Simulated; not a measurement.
Computed with an electronic-structure code on PBE0-D4/def2-TZVP structures; ΔE is electronic, products minus reactants. CBS: MP2 limit from def2 TZ/QZ plus the TZ coupled-cluster correction, frozen cores. This one scheme is used for every species. DFT in def2-TZVPP. HSE06 is defined as in plane-wave codes. Elements past krypton have def2 core potentials. For Sn outer-core shells are correlated without core-valence functions, which leaves a few kJ/mol of doubt a bond. One conformer a species, not always the lowest.

Consider the stannylene formation by 1,1-elimination: `[CH3][Sn]([NH2])([OH])[F]` → `[NH2][Sn][F]` + CH₃OH.

| level | ΔE (kJ/mol) | difference from CCSD(T)/CBS |
| --- | --- | --- |
| BLYP-D4 | 41.0 | -50.1 |
| r2SCAN-D4 | 78.9 | -12.2 |
| r2SCAN0-D4 | 83.8 | -7.3 |
| HSE06-D4 | 74.8 | -16.3 |
| BHLYP-D4 | 70.7 | -20.4 |
| PBE-QIDH | 90.4 | -0.7 |
| r2SCANh | 78.1 | -13.0 |
| HSE06 | 67.5 | -23.6 |
| CAM-B3LYP | 59.4 | -31.7 |
| HF/def2-SVP | 40.8 | -50.3 |
| MP2/def2-SVP | 86.0 | -5.1 |
| CCSD/def2-SVP | 62.9 | -28.2 |
| MP2/def2-TZVPP | 93.3 | 2.2 |
| CCSD/def2-TZVPP | 83.9 | -7.2 |
| SCS-MP2/def2-QZVPP | 83.9 | -7.2 |
| CCSD/CBS(def2) | 86.0 | -5.1 |
| CCSD(T)/CBS | 91.1 | 0 |

Largest T1 diagnostic among the species: 0.017.

From BLYP to BHLYP (50 % exact exchange), in def2-TZVPP and without D4, ΔE moves by +34.2 kJ/mol. The D4 term adds +13.5 kJ/mol with B3LYP and +7.6 kJ/mol with PBE0; it sums over pairs of atoms, weighted by their polarisabilities, and B3LYP, whose exchange is more repulsive, gets the larger term. Leaving LDA and LC-ωPBE aside and taking each functional with its dispersion term where it has one, the values spread over 49.4 kJ/mol, from BLYP-D4 to PBE-QIDH. LDA lies +24.6 kJ/mol from PBE without D4.

CCSD(T)/CBS has its own doubt, a few kJ/mol and more with outer-core shells, so smaller differences from it don't rank the levels.

B3LYP here is the variant with VWN-RPA as its local correlation; programs differ in this.

Wall-clock times of runs on species here (5 to 11 atoms): CCSD(T)/def2-SVP single point (3 runs), 0.55 to 7 s each on 2 to 4 threads; BLYP-D4/def2-TZVPP single point (3 runs), 0.7 to 1.4 s each on 2 to 4 threads; BHLYP-D4/def2-TZVPP single point (3 runs), 1.3 to 3 s each on 2 to 4 threads; r2SCAN-D4/def2-TZVPP single point (3 runs), 2.6 to 3.5 s each on 2 to 4 threads; PBE0-D4/def2-TZVP relaxation (3 runs), 6 to 64 s each on 2 to 4 threads; CCSD(T)/def2-QZVPP single point, 87 s on 2 threads. The processor was Intel Xeon Platinum 8488C (where recorded). Some hosts were shared, so the times are rough. The program was a development build.
